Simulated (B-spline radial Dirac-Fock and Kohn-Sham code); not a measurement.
# Diagram lines of Ac⁴⁷⁺

System: actinium as Ac⁴⁷⁺, configuration [Kr] 4d6.

Calculated with a radial B-spline solver, using Dirac-Fock (average of configuration) total-energy differences with a finite nucleus, the Breit interaction including its frequency dependence, and self-energy and vacuum-polarisation corrections. A line energy is the difference of two single-hole energies; the list is a selection of electric-dipole transitions between resolved j subshells. Electron correlation is not included.

```tsv
line	energy (keV)	wavelength (Å)
Kβ2' (K-N3)	106.209	0.11674
Kβ2'' (K-N2)	105.970	0.11700
Kβ1 (K-M3)	102.909	0.12048
Kβ3 (K-M2)	102.150	0.12137
Kα1 (K-L3)	90.884	0.13642
Kα2 (K-L2)	87.671	0.14142
Lγ3 (L1-N3)	19.307	0.64218
Lγ2 (L1-N2)	19.068	0.65023
Lγ5 (L2-N1)	18.141	0.68343
Lβ3 (L1-M3)	16.007	0.77457
Lβ1 (L2-M4)	15.771	0.78615
Lβ4 (L1-M2)	15.248	0.81312
Lβ6 (L3-N1)	14.928	0.83053
Lη (L2-M1)	14.139	0.87691
Lα1 (L3-M5)	12.713	0.97528
Lα2 (L3-M4)	12.558	0.98730
Lℓ (L3-M1)	10.926	1.1348
Mζ1 (M5-N3)	2.6124	4.7461
Mζ2 (M4-N2)	2.5278	4.9049
```
